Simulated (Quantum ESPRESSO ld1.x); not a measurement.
Po LXXXII, configuration [He] 2s1.

All-electron calculation, Dirac Kohn-Sham, BLYP, spin-unpolarised, spherical densities, point nucleus. Program: ld1.x of Quantum ESPRESSO 7.5.

Energy parts (eV):
part                   energy
total                 -239297
kinetic                304288
electron-nucleus      -546348
Hartree                  4725
exchange-correlation    -1963

Orbitals (lengths in bohr, moments of r in powers of bohr; r(max) is where P^2 peaks):
| orbital | occ. | eigenvalue (eV) | r(max) | <r> | <r^2> | <1/r> |
|---|---|---|---|---|---|---|
| 1s1/2 | 2 | -104406 | 0.0094 | 0.01546 | 0.0003319 | 105.8 |
| 2s1/2 | 1 | -26280.1 | 0.054 | 0.06190 | 0.004586 | 27.51 |

The highest occupied level is 2s1/2 at -26280 eV. The density falls to 0.001 e/bohr^3 at r = 0.24 bohr.

Timing: the calculation behind this took 0.69 s (wall time) on one thread (processor not recorded).
